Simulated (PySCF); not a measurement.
## Continuum solvent and chemical shifts

Geometry:
```tsv
atom	x (Å)	y (Å)	z (Å)
C1	-1.556	2.836	0.119
C2	-1.131	1.749	-0.225
P3	-0.546	0.216	-0.887
C4	-1.720	-0.957	-0.058
C5	0.986	-0.067	0.095
C6	1.550	0.870	0.865
C7	1.606	-1.415	-0.136
H8	-1.933	3.796	0.425
H9	-2.731	-0.767	-0.447
H10	-1.442	-1.987	-0.327
H11	-1.718	-0.844	1.035
H12	2.508	0.682	1.361
H13	1.084	1.847	1.021
H14	2.580	-1.494	0.368
H15	0.963	-2.226	0.245
H16	1.756	-1.606	-1.212
```

GIAO PBE0/pcSseg-1 in PySCF 2.14.0 with density-fitted response routines on one PBE0-D3(BJ)/def2-SVP conformer, non-relativistic, equivalent nuclei averaged. Solvents enter as an IEF-PCM continuum (tetrahydrofuran with ε = 7.4, dimethylsulfoxide with ε = 46.8) around the gas-phase geometry. Shifts are referred to TMS computed in the same medium.

Gas phase, δ in ppm: C5 151.8, C6 127.4, C1 105.3, C2 86.7, C7 23.4, C4 15.1, H13 6.05, H12 5.78, H8 3.08, H14/H15/H16 1.85, H9/H10/H11 1.33. Dipole moment 1.28 D.

(1) How does each δ change in the continuum?

(2) Which of the listed nuclei move most (in ppm), and what does the model miss?

## Answers

(1) 
```
      atoms                              environment  Δδ, tetrahydrofuran  Δδ, dimethylsulfoxide
         C5          fully substituted alkene carbon                 +2.8                   +3.4
         C6                     terminal =CH2 carbon                  0.0                    0.0
         C1                   terminal alkyne carbon                 +2.6                   +3.2
         C2                            alkyne carbon                 +1.0                   +1.1
         C7                    allylic methyl carbon                 +0.4                   +0.5
         C4                methyl carbon bonded to P                 +0.5                   +0.7
        H13       hydrogen on a terminal =CH2 carbon                -0.05                  -0.06
        H12       hydrogen on a terminal =CH2 carbon                +0.12                  +0.15
         H8     hydrogen on a terminal alkyne carbon                +0.38                  +0.47
H14/H15/H16     hydrogen on an allylic methyl carbon                +0.10                  +0.13
 H9/H10/H11  hydrogen on a methyl carbon bonded to P                +0.13                  +0.16
```

Changes are relative to the gas phase. The dipole moment becomes 1.67 D in tetrahydrofuran, 1.77 D in dimethylsulfoxide.

(2) C5 (fully substituted alkene carbon, +3.4 ppm) in dimethylsulfoxide. A continuum only polarises the solute; specific hydrogen bonds, the anisotropy of aromatic solvents and changes of geometry or conformer are outside it.

Run times: 3 timed runs behind this (PBE0/pcSseg-1 NMR shielding; inputs of 16 atoms) needed 18 to 19 s of wall time each, on one thread of Arm Neoverse V2. The hosts were shared with other jobs, which can slow a run.
